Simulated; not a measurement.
(1) Predict a relaxed structure of trans-Ni(H2O)2(tfac)2 (C₁₀H₁₂F₆NiO₆), charge 0, triplet, at PBE-D4/def2-SVP.

Answers

(1) 
```
atom   x (Å)   y (Å)   z (Å)
  C1  -0.606  -2.795   0.676
  C2  -0.490  -4.271   0.356
  C3  -1.058  -2.418   1.971
  C4  -1.252  -1.090   2.379
  C5  -1.808  -0.892   3.811
  C6   0.600   2.795  -0.677
  C7   0.493   4.272  -0.356
  C8   1.060   2.418  -1.970
  C9   1.252   1.090  -2.379
 C10   1.814   0.891  -3.808
 F11  -0.955  -1.405   4.730
 F12  -2.994  -1.533   3.961
 F13  -1.998   0.404   4.095
 F14   2.994   1.546  -3.958
 F15   0.958   1.390  -4.732
 F16   2.020  -0.403  -4.084
Ni17  -0.006   0.001  -0.002
 O18  -1.898   0.232  -0.949
 O19   1.885  -0.233   0.946
 O20  -0.285  -1.980  -0.250
 O21  -1.040  -0.018   1.728
 O22   0.271   1.981   0.246
 O23   1.031   0.018  -1.731
 H24  -2.430   0.343  -0.134
 H25  -2.030  -0.709  -1.190
 H26   2.020   0.706   1.189
 H27   2.417  -0.345   0.130
 H28   0.337  -4.719   0.944
 H29  -0.276  -4.405  -0.720
 H30  -1.415  -4.818   0.630
 H31  -1.300  -3.216   2.686
 H32   0.211   4.405   0.704
 H33  -0.279   4.745  -0.998
 H34   1.448   4.797  -0.561
 H35   1.309   3.217  -2.682
```
Point group Ci (tolerance 0.1 Å). The metal has 6 neighbours: O 2.13 Å, O 2.13 Å, O 2.02 Å, O 2.02 Å, O 2.02 Å, O 2.02 Å. This is one stationary point.

Another isomer (triplet) lies 0.15 eV lower at PBE0-D4/def2-TZVP; other spin states weren't run for this one.

Cost: the PBE-D4/def2-SVP relaxation behind this (35 atoms in its input) took 41 s of wall time on one NVIDIA H100 GPU, with 2 threads of AMD EPYC 7R13. The command was `dft run in.yaml --threads 2 --pin off --events-out ev --progress --plain --max-ram 20480MiB --backend cuda --devices 0, --max-vram 18GiB`. The host and GPU were shared, so the time is rough. The program was a development build.
